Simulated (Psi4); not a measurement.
Someone meant to run MP2/STO-3G in Psi4 on ethylmethylamine (C3H9N), singlet, geometry from GFN2-xTB.

The Psi4 input:
```
memory 2 GB

molecule {
0 1
  C    -1.87400516   -0.07441474    0.25926631
  C    -0.47967426   -0.52314354   -0.15357921
  N     0.48496756    0.53256834    0.09166092
  C     1.83881192    0.15577176   -0.25160561
  H    -2.12917341    0.85017624   -0.25108071
  H    -2.60684655   -0.83489174    0.00244945
  H    -1.91726736    0.10044473    1.33251953
  H    -0.21866346   -1.45961765    0.37470674
  H    -0.46266346   -0.73524512   -1.22757567
  H     0.44326878    0.80309834    1.07075897
  H     2.50814061    0.98145236   -0.01688696
  H     1.88584461   -0.03606901   -1.32424885
  H     2.19179223   -0.74660748    0.27324197
symmetry d2h
}

set basis sto-3g

energy('mp2')
print_variables()
```

Output, abridged:

```
Traceback (most recent call last):
  File "psi4", line 375, in <module>
  File "<string>", line 15, in <module>
  File "site-packages/psi4/driver/molutil.py", line 288, in geometry

RuntimeError:
Fatal Error: User specified point group (D2h) is not a subgroup of the highest detected point group (C1). If this is because the symmetry increased, try to start the calculation again from the last geometry, after checking any symmetry-dependent input, such as DOCC.
The most recent 5 function calls were:

psi::PsiException::PsiException(std::__cxx11::basic_string<char, std::char_traits<char>, std::allocator<char> >, char const*, int)
psi::Molecule::update_geometry()

Printing out the relevant lines from the Psithon --> Python processed input file:
    from psi4.driver.wrapper_database import database, db, DB_RGT, DB_RXN
    from psi4.driver.wrapper_autofrag import auto_fragments
    psi4_io = core.IOManager.shared_object()
    core.set_memory_bytes(2000000000)

--> geometry("""
    0 1
      C    -1.87400516   -0.07441474    0.25926631
      C    -0.47967426   -0.52314354   -0.15357921
      N     0.48496756    0.53256834    0.09166092
      C     1.83881192    0.15577176   -0.25160561

!----------------------------------------------------------------------------------!
!                                                                                  !
! Fatal Error: User specified point group (D2h) is not a subgroup of the highest   !
!     detected point group (C1). If this is because the symmetry increased, try to !
!     start the calculation again from the last geometry, after checking any       !
!     symmetry-dependent input, such as DOCC.                                      !
! The most recent 5 function calls were:                                           !
! psi::PsiException::PsiException(std::__cxx11::basic_string<char,                 !
!     std::char_traits<char>, std::allocator<char> >, char const*, int)            !
! psi::Molecule::update_geometry()                                                 !
!                                                                                  !
!----------------------------------------------------------------------------------!
```

Problem. What went wrong, and how is it mended?

Solution. A point group was forced that the molecule lacks. The program stops before any SCF cycle: `Fatal Error: User specified point group (D2h) is not a subgroup of the highest`. Mend: drop the line.
```diff
-symmetry d2h
 }
```
The mended run converges to -171.39268 Eh.
